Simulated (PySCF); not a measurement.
# Structure from NMR data

The spectra below were simulated for a compound C7H10.

1H NMR (400 MHz, computed): δ 6.84 (ddd, J = 18.7, 12.2, 1.3 Hz, 1H), 6.59 (d of d of quint, J = 18.3, 12.0, 1.7 Hz, 1H), 5.84 (q of quint, J = 9.1, 1.5 Hz, 1H), 5.56 (dd, J = 18.3, 2.5 Hz, 1H), 5.41 (d of sext, J = 18.7, 1.2 Hz, 1H), 5.35 (d of sext, J = 12.2, 1.4 Hz, 1H), 5.22 (dd, J = 12.0, 2.5 Hz, 1H), 1.89 (dq, J = 9.1, 1.3 Hz, 3H).

13C{1H} NMR (computed): δ 150.4 (CH), 147.5 (C), 142.7 (CH), 138.1 (CH), 125.1 (CH2), 123.7 (CH2), 15.3 (CH3).

Theoretical values (PySCF 2.14.0 with density-fitted response routines): coordinates at the PBE0-D3(BJ)/def2-SVP level, shieldings: GIAO CAM-B3LYP/pcSseg-1, J: B3LYP/pcJ-1 (without the spin–dipole term). Non-relativistic Hamiltonian, equivalent nuclei averaged, isolated molecule, one conformer.

δ = σ(ref) − σ, references computed at the same level: TMS for 1H, 13C.

**Question.** Which of these isomers gave the spectra?
A. C=CC(C=C)=CC
B. C=C/C=C/C(=C)C
C. C=CC(=C)/C=C/C

**Answer.** A. 

1. Rings plus π bonds: 3 (no ring in the answer).
2. 7 carbon signals for 7 carbons: no two carbons are equivalent.
3. Carbon types of the structure: 1 × C, 3 × CH, 2 × CH2, 1 × CH3, which accounts for all hydrogens.
4. δC 150.4, 142.7, 138.1: alkene CH; an sp2 carbon of a C=C bond.
5. δC 147.5: fully substituted alkene carbon; an sp2 carbon of a C=C bond.
6. δC 125.1, 123.7: terminal =CH2 carbon; the olefinic region.
7. δC 15.3: allylic methyl carbon; a saturated carbon with 1 carbon neighbour and no heteroatom attached.
8. δH 1.89: hydrogen on an allylic methyl carbon; allylic position.
9. The protons at 5.41 and 6.84 share a coupling of 18.7 Hz (vicinal, trans across C=C).
10. The protons at 6.59 and 5.56 share a coupling of 18.3 Hz (vicinal, trans across C=C).
11. The protons at 5.35 and 6.84 share a coupling of 12.2 Hz (vicinal, cis across C=C).
12. The protons at 6.59 and 5.22 share a coupling of 12.0 Hz (vicinal, cis across C=C).

The others: C=C/C=C/C(=C)C has carbons computed at 153.4, 149.1, 146.9, 139.7, 128.3, 127.4, 20.1; C=CC(=C)/C=C/C has carbons computed at 154.8, 148.3, 141.0, 139.7, 127.2, 127.0, 21.1.

Multiplet labels drop couplings under 1 Hz and merge nearly equal ones. Unscaled 3J(H,H) at this level run about 10 % above measured values. Shifts are as computed, not scaled to solution data. Of 1211 compounds with measured shifts, 218 miss one by over three times the rms of a fit or turn the order of signals round; such compounds aren't used in these exercises.

Wall time of the runs with 17 atoms in the input: CAM-B3LYP/pcSseg-1 NMR shielding (3 runs), 21 to 25 s each; B3LYP/pcJ-1 indirect spin-spin coupling, 59 s. They ran on one thread (processor not recorded). The times give a sense of scale, and aren't a controlled comparison.
